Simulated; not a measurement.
Task: Excited configurations of U II: one electron is placed in a higher orbital outside [Rn] 5f4. The ground configuration is [Rn] 5f3 7s2. Calculated with a radial shooting solver on a logarithmic mesh with Libxc functionals: scalar-relativistic Kohn-Sham, PBE, spin-polarised, spherical densities, finite nucleus; open shells are filled with parallel spins first (spin-orbit coupling, left out, can overturn this in heavy ions); Fermi nuclear charge, rms radius 5.8571 fm. Excitation = E - E(ground); binding = E(ion) - E, where the ion is the core of charge +2; n* = 2/sqrt(2 binding) in atomic units, and the quantum defect is n - n*.

| outer orbital | excitation (eV) | binding (eV) | n* | quantum defect | eigenvalue (eV) | <r> (bohr) |
|---|---|---|---|---|---|---|
| 6d | 1.305 | 9.942 | 2.340 | 3.660 | -6.684 | 3.168 |
| 7s | -0.464 | 11.711 | 2.156 | 4.844 | -9.110 | 3.834 |
| 7p | 3.344 | 7.903 | 2.624 | 4.376 | -6.043 | 5.085 |
| 7d | 6.573 | 4.673 | 3.413 | 3.587 | -3.581 | 7.844 |
| 7f | 8.803 | 2.444 | 4.719 | 2.281 | -1.861 | 14.75 |

Estimate the row for 6f.

Result: excitation (eV) 7.643; binding (eV) 3.603; n* 3.886; quantum defect 2.114; eigenvalue (eV) -2.603; <r> (bohr) 8.662. The Delta-SCF ionisation energy is 11.247 eV (NIST Atomic Spectra Database: 11.6 eV, measured). Self-interaction in the functional shifts the binding energies and quantum defects, so they are the method's values and not measured ones. Open shells are spherical and high-spin; term and fine-structure splittings are not resolved. Spin-orbit splitting is averaged out at the scalar-relativistic level. A negative excitation energy means that this level of theory puts the configuration below the NIST ground configuration.

Run times: 8 timed runs behind this took 0.35 to 0.45 s of wall time each (median 0.36 s), on one thread (processor not recorded).
